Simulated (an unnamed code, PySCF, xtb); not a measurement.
Reaction R1 + 2 R2 + R3 + 3 R4 → 6 P1 + P2, each structure at its B3LYP-D3(BJ)/def2-SVP stationary point, reached from a drawn start (curvature not checked).
R1: CH4 (SMILES C), charge 0, multiplicity 1.
P1, H2 (SMILES [H][H]) (charge 0, multiplicity 1):
```xyz
2

H      0.00000     0.00000     0.38043
H      0.00000     0.00000    -0.38043
```
R2, H2O (SMILES O) (charge 0, multiplicity 1, Z-matrix in Å and degrees):
```
O
H 1 0.9667
H 1 0.9667 2 103.09
```
R3, HCl (SMILES Cl) (charge 0, multiplicity 1):
```xyz
2

Cl     0.0000     0.0000     0.6448
H      0.0000     0.0000    -0.6448
```
R4: SiH4 (SMILES [SiH4]), charge 0, multiplicity 1.
P2, CH9ClO2Si3 (SMILES C[Si](Cl)(O[SiH3])O[SiH3]) (charge 0, multiplicity 1):
```xyz
16

Si    -0.090    -0.814    -0.336
O     -1.399     0.040     0.177
Si    -2.050     1.576     0.216
O      1.280    -0.229     0.369
Si     2.329     1.063     0.243
C     -0.303    -2.611     0.033
Cl     0.099    -0.492    -2.389
H     -3.515     1.450     0.438
H     -1.787     2.275    -1.073
H     -1.441     2.352     1.333
H      3.046     1.195     1.538
H      1.563     2.313    -0.035
H      3.308     0.827    -0.853
H     -0.383    -2.762     1.121
H     -1.217    -2.997    -0.443
H      0.558    -3.186    -0.339
```

P less R. No zero-point or thermal terms. One arrangement of each flexible species, with no search for the lowest.

Correlated levels freeze the cores.

Codes used: unnamed code (Gaussian basis) for Hartree–Fock, density functionals and correlated methods; PySCF for the D3/D4 terms; xtb for the GFN methods. Each number belongs to the level named beside it.

| level | reaction energy (kcal/mol) |
|---|---|
| GFN1-xTB | -102.73 |
| HF/cc-pV(T+d)Z | -82.52 |
| BLYP-D4/def2-TZVPP | -98.29 |
| B3LYP/def2-TZVPP | -83.80 |
| B3LYP-D4/def2-TZVPP | -96.32 |
| PBE0-D4/def2-TZVPP | -88.61 |
| MP2/cc-pV(D+d)Z | -84.22 |
| SCS-MP2/cc-pV(D+d)Z | -79.37 |
| SCS-MP2/cc-pV(Q+d)Z | (withheld) |

Problem. Some entries are withheld; supply them.

Solution. 
- SCS-MP2/cc-pV(Q+d)Z, reaction energy (kcal/mol): -100.14

The unnamed code is an electronic-structure program.
